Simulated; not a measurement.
Reactions of `[CH3][Ge]([F])([F])[F]`.

Calculated with an electronic-structure code (gas phase, PBE0-D4/def2-TZVP geometries, no zero-point term in ΔE). CCSD(T)/CBS is the MP2 limit (def2-TZVPP, def2-QZVPP) plus CCSD(T) − MP2 in def2-TZVPP, frozen cores. This one scheme is used for every species. Functionals use def2-TZVPP. def2 core potentials past Kr. For Ga, Ge, Hf outer-core shells are correlated without core-valence functions, which leaves a few kJ/mol of doubt a bond. Scalar relativity is left out up to krypton. Each species was taken in one conformer, which may not be the lowest.

```tsv
reaction	ωB97M-V (kcal/mol)	PBE0-D4 (kcal/mol)	B2PLYP (kcal/mol)
`[CH3][Ge]([F])([F])[F]` + H₂S → `[F][Ge]([F])([F])[SH]` + CH₄	-8.5	-9.3	-8.9
`[CH3][Ge]([F])([F])[F]` + CH₃OH → `C[O][Ge]([F])([F])[F]` + CH₄	-6.0	-4.9	-7.1
`[CH3][Ge]([F])([F])[F]` + `C=[CH][Al]([F])[F]` → `C=[CH][Ge]([F])([F])[F]` + `[CH3][Al]([F])[F]`	2.5	2.6	2.9
`[CH3][Ge]([F])([F])[F]` + `O[SiH2][SiH](O)F` → `[CH3][Ge]([OH])([F])[F]` + `O[SiH](F)[SiH2]F`	-3.5	-3.4	-3.9
`[CH3][Ge]([F])([F])[F]` + `[OH][Hf]([Cl])([Cl])[Cl]` → `C[O][Hf]([Cl])([Cl])[Cl]` + `[F][GeH]([F])[F]`	23.3	22.7	21.7
`[CH3][Ge]([F])([F])[F]` + `C#N` → `N#[C][Ge]([F])([F])[F]` + CH₄	5.1	5.2	4.1
`[CH3][Ge]([F])([F])[F]` + `N=C(N)F` → `[F][Ge]([F])([F])[F]` + `CC(=N)N`	-6.7	-5.9	-8.3
`[CH3][Ge]([F])([F])[F]` + `C[SiH](O)F` → `[CH3][Ge]([CH3])([F])[F]` + `O[SiH](F)F`	-19.4	-18.9	-19.8
`[CH3][Ge]([F])([F])[F]` + `[OH][Al]([OH])[OH]` → `C[O][Al]([OH])[OH]` + `[F][GeH]([F])[F]`	27.7	27.6	27.2
`[CH3][Ge]([F])([F])[F]` + `C#[C][Ga]([F])[F]` → `C#[C][Ge]([F])([F])[F]` + `[CH3][Ga]([F])[F]`	6.2	6.1	6.1
```

Q: Give the CCSD(T)/CBS values in the same order. (An estimate is asked.)

A: Computed: -7.7, -5.8, 2.9, -4.3, 24.0, 5.8, -8.7, -21.1, 29.2, 6.3 kcal/mol.

Largest T1 diagnostic: 0.015, for `C#[C][Ga]([F])[F]`.

Wall-clock times of runs on species here (3 to 11 atoms): PBE0-D4/def2-TZVPP single point (28 runs), 0.25 to 24 s each on 2 to 4 threads; wB97M-V/def2-TZVPP single point (28 runs), 0.7 to 46 s each on 2 to 4 threads; PBE0-D4/def2-TZVP relaxation (28 runs), 0.6 s to 2.1 min each on 2 to 4 threads, plus one NVIDIA H100 GPU for 2 of the runs; PBE0-D4/def2-TZVP vibrational analysis (26 runs), 1.7 s to 2.1 min each on 2 to 4 threads. They ran on various AMD EPYC, Arm Neoverse and Intel Xeon processors (where recorded). Some hosts and some GPUs were shared with other jobs. The program was a development build.
